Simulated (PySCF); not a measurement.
PySCF job for O2Se, SMILES O=[Se]=O (connectivity only; charge and spin as stated), charge -1, multiplicity 2, CAM-B3LYP/def2-TZVPD. Coordinates come from a B3LYP-D3(BJ)/def2-SVPD optimisation. The spin state was assumed, not searched.

```python
import numpy as np
from pyscf import gto, scf, dft, lo
from pyscf.data import radii
from pyscf.prop.polarizability import uks as pol

mol = gto.M(
    atom='''
    O     0.00000000   -1.41028407   -0.64030243
    Se    0.00000000   -0.00000000    0.30131879
    O     0.00000000    1.41028408   -0.64030243
    ''',
    basis='def2-TZVPD',
    charge=-1,
    spin=1,
    max_memory=1600,
    verbose=4,
)
mf = dft.UKS(mol, xc='cam-b3lyp').density_fit(auxbasis='def2-universal-jkfit')
mf.grids.level = 3
mf.conv_tol = 1e-10
mf.max_cycle = 100
mf.kernel()
fine, coarse = mf.grids, dft.Grids(mol).set(level=1).build(with_non0tab=True)
for _ in range(3):  # follow internal instabilities
    mf.grids = coarse
    mo, _, stable, _ = mf.stability(return_status=True, nroots=4)
    mf.grids = fine
    if stable:
        break
    mf.kernel(mf.make_rdm1(mo, mf.mo_occ))
mf.analyze()

# [left out here: the lines that compute and print the populations, bond orders and multipoles]
```

It prints:

```
PySCF version 2.14.0

[INPUT] verbose = 4
[INPUT] num. atoms = 3
[INPUT] num. electrons = 51
[INPUT] charge = -1
[INPUT] spin (= nelec alpha-beta = 2S) = 1
[INPUT] symmetry False subgroup None
[INPUT] Mole.unit = angstrom
[INPUT] Symbol           X                Y                Z      unit          X                Y                Z       unit  Magmom
[INPUT]  1 O      0.000000000000  -1.410284070000  -0.640302430000 AA    0.000000000000  -2.665050650137  -1.209996229593 Bohr   0.0
[INPUT]  2 Se     0.000000000000   0.000000000000   0.301318790000 AA    0.000000000000   0.000000000000   0.569409989285 Bohr   0.0
[INPUT]  3 O      0.000000000000   1.410284080000  -0.640302430000 AA    0.000000000000   2.665050669034  -1.209996229593 Bohr   0.0

nuclear repulsion = 181.76886987178
number of shells = 47
number of NR pGTOs = 222
number of NR cGTOs = 137
basis = def2-TZVPD
ecp = {}


[settings echo left out]
init E= -2551.29810241541
  alpha nocc = 26  HOMO = -0.200529501724439  LUMO = -0.0448370642973368
  beta  nocc = 25  HOMO = -0.374682256088285  LUMO = -0.200529501724425

WARN: HOMO -0.200529501724439 >= LUMO -0.200529501724425

cycle= 1 E= -2551.84142313817  delta_E= -0.543  |g|= 0.919  |ddm|= 1.28
  alpha nocc = 26  HOMO = 0.10446937060156  LUMO = 0.155420915096795
  beta  nocc = 25  HOMO = 0.0837759903447523  LUMO = 0.136753691095898
  HOMO = 0.104469370602  LUMO = 0.136753691096  gap/eV = 0.87850
cycle= 2 E= -2550.9134876083  delta_E= 0.928  |g|= 1.78  |ddm|=  1.5
  alpha nocc = 26  HOMO = -0.0505728551792259  LUMO = 0.15288531558493
  beta  nocc = 25  HOMO = -0.13009796997545  LUMO = 0.129978741660266
  HOMO = -0.0505728551792  LUMO = 0.12997874166  gap/eV = 4.91306
cycle= 3 E= -2552.15331492124  delta_E= -1.24  |g|= 0.0691  |ddm|= 1.07
  alpha nocc = 26  HOMO = -0.0464099476836353  LUMO = 0.150985481767249
  beta  nocc = 25  HOMO = -0.113825869764991  LUMO = 0.143573048465705
  HOMO = -0.0464099476836  LUMO = 0.143573048466  gap/eV = 5.16970
[...]
spin_pop of  0 O 4dz^2     0.00001
spin_pop of  0 O 4dxz     -0.00005
spin_pop of  0 O 4dx2-y2    0.00002
spin_pop of  0 O 5dxy     -0.00005
spin_pop of  0 O 5dyz      0.00000
spin_pop of  0 O 5dz^2     0.00000
spin_pop of  0 O 5dxz      0.00042
spin_pop of  0 O 5dx2-y2   -0.00003
spin_pop of  0 O 4f-3     -0.00002
spin_pop of  0 O 4f-2     -0.00000
spin_pop of  0 O 4f-1      0.00000
spin_pop of  0 O 4f+0     -0.00000
spin_pop of  0 O 4f+1     -0.00000
spin_pop of  0 O 4f+2     -0.00001
spin_pop of  0 O 4f+3     -0.00001
spin_pop of  1 Se 1s       -0.00000
spin_pop of  1 Se 2s       -0.00000
spin_pop of  1 Se 3s        0.00000
spin_pop of  1 Se 4s        0.00791
spin_pop of  1 Se 5s       -0.00003
spin_pop of  1 Se 6s       -0.00026
spin_pop of  1 Se 7s       -0.00012
spin_pop of  1 Se 2px       0.00000
spin_pop of  1 Se 2py      -0.00000
spin_pop of  1 Se 2pz      -0.00000
spin_pop of  1 Se 3px       0.00004
spin_pop of  1 Se 3py      -0.00000
spin_pop of  1 Se 3pz      -0.00000
spin_pop of  1 Se 4px       0.51329
spin_pop of  1 Se 4py      -0.00366
spin_pop of  1 Se 4pz      -0.01556
spin_pop of  1 Se 5px       0.00335
spin_pop of  1 Se 5py      -0.00053
spin_pop of  1 Se 5pz       0.00008
spin_pop of  1 Se 6px       0.00002
spin_pop of  1 Se 6py       0.00007
spin_pop of  1 Se 6pz       0.00001
spin_pop of  1 Se 7px       0.00000
spin_pop of  1 Se 7py      -0.00001
spin_pop of  1 Se 7pz      -0.00001
spin_pop of  1 Se 3dxy     -0.00002
spin_pop of  1 Se 3dyz     -0.00000
spin_pop of  1 Se 3dz^2    -0.00001
spin_pop of  1 Se 3dxz     -0.00002
spin_pop of  1 Se 3dx2-y2   -0.00003
spin_pop of  1 Se 4dxy     -0.00810
spin_pop of  1 Se 4dyz     -0.00039
spin_pop of  1 Se 4dz^2    -0.00180
spin_pop of  1 Se 4dxz      0.01229
spin_pop of  1 Se 4dx2-y2    0.00250
spin_pop of  1 Se 5dxy     -0.00060
spin_pop of  1 Se 5dyz     -0.00003
spin_pop of  1 Se 5dz^2    -0.00013
spin_pop of  1 Se 5dxz      0.00325
spin_pop of  1 Se 5dx2-y2   -0.00004
spin_pop of  1 Se 6dxy     -0.00063
spin_pop of  1 Se 6dyz     -0.00005
spin_pop of  1 Se 6dz^2    -0.00012
spin_pop of  1 Se 6dxz      0.00218
spin_pop of  1 Se 6dx2-y2    0.00000
spin_pop of  1 Se 7dxy     -0.00021
spin_pop of  1 Se 7dyz     -0.00003
spin_pop of  1 Se 7dz^2    -0.00004
spin_pop of  1 Se 7dxz      0.00061
spin_pop of  1 Se 7dx2-y2   -0.00001
spin_pop of  1 Se 4f-3     -0.00011
spin_pop of  1 Se 4f-2     -0.00010
spin_pop of  1 Se 4f-1     -0.00003
spin_pop of  1 Se 4f+0      0.00004
spin_pop of  1 Se 4f+1     -0.00001
spin_pop of  1 Se 4f+2     -0.00017
spin_pop of  1 Se 4f+3      0.00016
spin_pop of  2 O 1s       -0.00000
spin_pop of  2 O 2s        0.00351
spin_pop of  2 O 3s       -0.00037
spin_pop of  2 O 4s       -0.00013
spin_pop of  2 O 5s       -0.00004
spin_pop of  2 O 6s       -0.00001
spin_pop of  2 O 2px       0.23576
spin_pop of  2 O 2py       0.00147
spin_pop of  2 O 2pz       0.00298
spin_pop of  2 O 3px       0.00124
spin_pop of  2 O 3py      -0.00040
spin_pop of  2 O 3pz      -0.00066
spin_pop of  2 O 4px       0.00007
spin_pop of  2 O 4py       0.00006
spin_pop of  2 O 4pz       0.00001
spin_pop of  2 O 5px       0.00045
spin_pop of  2 O 5py      -0.00003
spin_pop of  2 O 5pz      -0.00003
spin_pop of  2 O 3dxy     -0.00027
spin_pop of  2 O 3dyz     -0.00001
spin_pop of  2 O 3dz^2    -0.00002
spin_pop of  2 O 3dxz     -0.00029
spin_pop of  2 O 3dx2-y2    0.00001
spin_pop of  2 O 4dxy      0.00000
spin_pop of  2 O 4dyz     -0.00001
spin_pop of  2 O 4dz^2     0.00001
spin_pop of  2 O 4dxz     -0.00005
spin_pop of  2 O 4dx2-y2    0.00002
spin_pop of  2 O 5dxy     -0.00005
spin_pop of  2 O 5dyz      0.00000
spin_pop of  2 O 5dz^2     0.00000
spin_pop of  2 O 5dxz      0.00042
spin_pop of  2 O 5dx2-y2   -0.00003
spin_pop of  2 O 4f-3     -0.00002
spin_pop of  2 O 4f-2     -0.00000
spin_pop of  2 O 4f-1      0.00000
spin_pop of  2 O 4f+0     -0.00000
spin_pop of  2 O 4f+1     -0.00000
spin_pop of  2 O 4f+2     -0.00001
spin_pop of  2 O 4f+3     -0.00001
 ** Mulliken Spin Density (per atom)  **
spin density of  0 O =      0.24355
spin density of  1 Se =      0.51290
spin density of  2 O =      0.24355
 ** Mulliken pop alpha/beta on meta-lowdin orthogonal AOs **
 ** Mulliken pop       alpha | beta **
pop of  0 O 1s        0.99997 | 0.99998
pop of  0 O 2s        0.93013 | 0.92662
pop of  0 O 3s        0.00563 | 0.00600
pop of  0 O 4s        0.00272 | 0.00285
pop of  0 O 5s        0.00193 | 0.00198
pop of  0 O 6s        0.00060 | 0.00061
pop of  0 O 2px       0.97912 | 0.74337
pop of  0 O 2py       0.76538 | 0.76392
pop of  0 O 2pz       0.86479 | 0.86181
pop of  0 O 3px       0.00759 | 0.00635
pop of  0 O 3py       0.00337 | 0.00378
pop of  0 O 3pz       0.00451 | 0.00517
pop of  0 O 4px       0.00011 | 0.00004
pop of  0 O 4py       0.00107 | 0.00101
pop of  0 O 4pz       0.00036 | 0.00035
pop of  0 O 5px       0.00089 | 0.00044
pop of  0 O 5py       0.00051 | 0.00054
pop of  0 O 5pz       0.00053 | 0.00056
pop of  0 O 3dxy      0.00081 | 0.00108
pop of  0 O 3dyz      0.00270 | 0.00271
pop of  0 O 3dz^2     0.00112 | 0.00114
pop of  0 O 3dxz      0.00046 | 0.00075
pop of  0 O 3dx2-y2    0.00156 | 0.00155
pop of  0 O 4dxy      0.00005 | 0.00005
pop of  0 O 4dyz      0.00058 | 0.00059
pop of  0 O 4dz^2     0.00023 | 0.00022
pop of  0 O 4dxz      0.00021 | 0.00026
pop of  0 O 4dx2-y2    0.00032 | 0.00030
pop of  0 O 5dxy      0.00016 | 0.00021
pop of  0 O 5dyz      0.00017 | 0.00017
pop of  0 O 5dz^2     0.00012 | 0.00012
pop of  0 O 5dxz      0.00051 | 0.00009
pop of  0 O 5dx2-y2    0.00033 | 0.00036
pop of  0 O 4f-3      0.00004 | 0.00006
pop of  0 O 4f-2      0.00005 | 0.00005
pop of  0 O 4f-1      0.00009 | 0.00009
pop of  0 O 4f+0      0.00005 | 0.00005
pop of  0 O 4f+1      0.00000 | 0.00000
pop of  0 O 4f+2      0.00013 | 0.00014
pop of  0 O 4f+3      0.00003 | 0.00004
pop of  1 Se 1s        0.99998 | 0.99998
pop of  1 Se 2s        0.99981 | 0.99981
pop of  1 Se 3s        0.99935 | 0.99935
pop of  1 Se 4s        0.87343 | 0.86553
pop of  1 Se 5s        0.01344 | 0.01347
pop of  1 Se 6s        0.00109 | 0.00134
pop of  1 Se 7s        0.00061 | 0.00073
pop of  1 Se 2px       0.99999 | 0.99999
pop of  1 Se 2py       0.99999 | 0.99999
pop of  1 Se 2pz       0.99999 | 0.99999
pop of  1 Se 3px       0.99991 | 0.99987
pop of  1 Se 3py       0.99987 | 0.99987
pop of  1 Se 3pz       0.99988 | 0.99988
pop of  1 Se 4px       0.98427 | 0.47098
pop of  1 Se 4py       0.35290 | 0.35657
pop of  1 Se 4pz       0.53752 | 0.55308
pop of  1 Se 5px       0.00382 | 0.00047
pop of  1 Se 5py       0.01077 | 0.01131
pop of  1 Se 5pz       0.00296 | 0.00288
pop of  1 Se 6px       0.00015 | 0.00014
pop of  1 Se 6py       0.00162 | 0.00155
pop of  1 Se 6pz       0.00045 | 0.00043
pop of  1 Se 7px       0.00002 | 0.00002
pop of  1 Se 7py       0.00009 | 0.00011
pop of  1 Se 7pz       0.00014 | 0.00015
pop of  1 Se 3dxy      0.99994 | 0.99996
pop of  1 Se 3dyz      0.99990 | 0.99990
pop of  1 Se 3dz^2     0.99995 | 0.99996
pop of  1 Se 3dxz      0.99994 | 0.99996
pop of  1 Se 3dx2-y2    0.99990 | 0.99993
pop of  1 Se 4dxy      0.00925 | 0.01735
pop of  1 Se 4dyz      0.00545 | 0.00585
pop of  1 Se 4dz^2     0.00842 | 0.01022
pop of  1 Se 4dxz      0.01499 | 0.00270
pop of  1 Se 4dx2-y2    0.01053 | 0.00803
pop of  1 Se 5dxy      0.00005 | 0.00065
pop of  1 Se 5dyz      0.00047 | 0.00051
pop of  1 Se 5dz^2     0.00015 | 0.00029
pop of  1 Se 5dxz      0.00325 | 0.00001
pop of  1 Se 5dx2-y2    0.00011 | 0.00014
pop of  1 Se 6dxy      0.00020 | 0.00082
pop of  1 Se 6dyz      0.00038 | 0.00043
pop of  1 Se 6dz^2     0.00032 | 0.00044
pop of  1 Se 6dxz      0.00218 | 0.00000
pop of  1 Se 6dx2-y2    0.00029 | 0.00029
pop of  1 Se 7dxy      0.00009 | 0.00031
pop of  1 Se 7dyz      0.00008 | 0.00011
pop of  1 Se 7dz^2     0.00014 | 0.00018
pop of  1 Se 7dxz      0.00061 | 0.00000
pop of  1 Se 7dx2-y2    0.00005 | 0.00006
pop of  1 Se 4f-3      0.00050 | 0.00062
pop of  1 Se 4f-2      0.00054 | 0.00064
pop of  1 Se 4f-1      0.00096 | 0.00099
pop of  1 Se 4f+0      0.00016 | 0.00012
pop of  1 Se 4f+1      0.00002 | 0.00003
pop of  1 Se 4f+2      0.00044 | 0.00061
pop of  1 Se 4f+3      0.00079 | 0.00063
pop of  2 O 1s        0.99997 | 0.99998
pop of  2 O 2s        0.93013 | 0.92662
pop of  2 O 3s        0.00563 | 0.00600
pop of  2 O 4s        0.00272 | 0.00285
pop of  2 O 5s        0.00193 | 0.00198
pop of  2 O 6s        0.00060 | 0.00061
pop of  2 O 2px       0.97912 | 0.74336
pop of  2 O 2py       0.76538 | 0.76392
pop of  2 O 2pz       0.86479 | 0.86181
pop of  2 O 3px       0.00759 | 0.00635
pop of  2 O 3py       0.00337 | 0.00378
pop of  2 O 3pz       0.00451 | 0.00517
pop of  2 O 4px       0.00011 | 0.00004
pop of  2 O 4py       0.00107 | 0.00101
pop of  2 O 4pz       0.00036 | 0.00035
pop of  2 O 5px       0.00089 | 0.00044
pop of  2 O 5py       0.00051 | 0.00054
pop of  2 O 5pz       0.00053 | 0.00056
pop of  2 O 3dxy      0.00081 | 0.00108
pop of  2 O 3dyz      0.00270 | 0.00271
pop of  2 O 3dz^2     0.00112 | 0.00114
pop of  2 O 3dxz      0.00046 | 0.00075
pop of  2 O 3dx2-y2    0.00156 | 0.00155
pop of  2 O 4dxy      0.00005 | 0.00005
pop of  2 O 4dyz      0.00058 | 0.00059
pop of  2 O 4dz^2     0.00023 | 0.00022
pop of  2 O 4dxz      0.00021 | 0.00026
pop of  2 O 4dx2-y2    0.00032 | 0.00030
pop of  2 O 5dxy      0.00016 | 0.00021
pop of  2 O 5dyz      0.00017 | 0.00017
pop of  2 O 5dz^2     0.00012 | 0.00012
pop of  2 O 5dxz      0.00051 | 0.00009
pop of  2 O 5dx2-y2    0.00033 | 0.00036
pop of  2 O 4f-3      0.00004 | 0.00006
pop of  2 O 4f-2      0.00005 | 0.00005
pop of  2 O 4f-1      0.00009 | 0.00009
pop of  2 O 4f+0      0.00005 | 0.00005
pop of  2 O 4f+1      0.00000 | 0.00000
pop of  2 O 4f+2      0.00013 | 0.00014
pop of  2 O 4f+3      0.00003 | 0.00004
In total            26.00000 | 25.00000
 [note: PySCF takes these on meta-Lowdin orbitals]
 ** Mulliken atomic charges   ( Nelec_alpha | Nelec_beta ) **
charge of  0O =     -0.91434  (     4.57894      4.33539 )
charge of  1Se =      0.82867  (    16.84212     16.32922 )
charge of  2O =     -0.91433  (     4.57894      4.33539 )

WARN: System has nonzero charge -1; the dipole moment is origin-dependent.
Location of origin: [0. 0. 0.]

Dipole moment(X, Y, Z, Debye): -0.00000,  0.00006,  3.26852
Mulliken charges [-0.714  0.428 -0.714] spin [0.202 0.596 0.202]
lowdin charges [-0.8564  0.7127 -0.8564] spin [0.2688 0.4623 0.2688]
meta_lowdin charges [-0.9143  0.8287 -0.9143] spin [0.2435 0.5129 0.2436]
bond order O1-Se2: Mayer 1.398, Wiberg (Lowdin) 2.766
bond order O1-O3: Mayer 0.089, Wiberg (Lowdin) 0.496
bond order Se2-O3: Mayer 1.398, Wiberg (Lowdin) 2.766
dipole / D [-0.0000e+00  1.0000e-04  3.2685e+00] traceless quadrupole (Buckingham) / D A [[ 7.63520e+00  0.00000e+00  0.00000e+00]
 [ 0.00000e+00 -1.09406e+01 -1.00000e-04]
 [ 0.00000e+00 -1.00000e-04  3.30540e+00]]
ESP charges [-0.5408  0.0817 -0.5408]
Isotropic polarizability 50.0937374932
Polarizability anisotropy 18.4845387774
```

The run converged.
